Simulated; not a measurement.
Reactions of C2H5AlClNO (`[CH3][Al]([OH])[C](=N)Cl`).

Gas-phase electronic energies from the program, PBE0-D4/def2-TZVP geometries. CCSD(T)/CBS is the MP2 limit (def2-TZVPP, def2-QZVPP) plus CCSD(T) − MP2 in def2-TZVPP, frozen cores. This one scheme is used for every species. Functionals use def2-TZVPP. For Br, Ge, Se outer-core shells are correlated without core-valence functions, which leaves a few kJ/mol of doubt a bond. Scalar relativity is left out up to krypton. One conformer a species, not always the lowest.

```csv
reaction,PBE0-D4 (eV),CCSD(T)/CBS(def2) (eV)
`[CH3][Al]([OH])[C](=N)Cl` + `[AlH2][Br]` → `[CH3][Al]([OH])[AlH2]` + `N=C(Cl)Br`,2.46,2.65
`[CH3][Al]([OH])[C](=N)Cl` + H₂Se → `[CH3][Al]([OH])[SeH]` + `N=CCl`,-1.02,-1.01
`[CH3][Al]([OH])[C](=N)Cl` + `BO` → `BOC(=N)Cl` + `[CH3][AlH][OH]`,0.85,0.94
`[CH3][Al]([OH])[C](=N)Cl` + `[SiH3]Br` → `[CH3][Al]([OH])[Br]` + `N=C([SiH3])Cl`,-0.62,-0.62
`[CH3][Al]([OH])[C](=N)Cl` + `OCF` → `[CH3][Al]([OH])[F]` + `N=C(Cl)CO`,-2.18,-2.27
`[CH3][Al]([OH])[C](=N)Cl` + `CBr` → `[CH3][Al]([CH3])[OH]` + `N=C(Cl)Br`,0.18,0.25
`[CH3][Al]([OH])[C](=N)Cl` + `O[SiH2][SiH3]` → `[CH3][Al]([OH])[SiH2]O` + `N=C([SiH3])Cl`,0.29,0.29
`[CH3][Al]([OH])[C](=N)Cl` + `BOCC` → `C[CH2][Al]([CH3])[OH]` + `BOC(=N)Cl`,0.21,0.30
`[CH3][Al]([OH])[C](=N)Cl` + `C=C=N` → `C=C=NC(=N)Cl` + `[CH3][AlH][OH]`,0.57,0.67
`[CH3][Al]([OH])[C](=N)Cl` + `F[CH2][GeH3]` → `[CH3][Al]([OH])[CH2]F` + `N=[C](Cl)[GeH3]`,0.35,0.35
```

Largest T1 diagnostic: 0.015, for `C=C=N`.

Wall-clock times of runs on species here (3 to 14 atoms): PBE0-D4/def2-TZVPP single point (27 runs), 0.56 to 8.6 s each; PBE0-D4/def2-TZVP vibrational analysis (25 runs), 4.5 s to 4.7 min each. They ran on 2 to 4 threads of various AMD EPYC, Arm Neoverse and Intel Xeon processors (where recorded). Some hosts were shared, and the program was a development build.
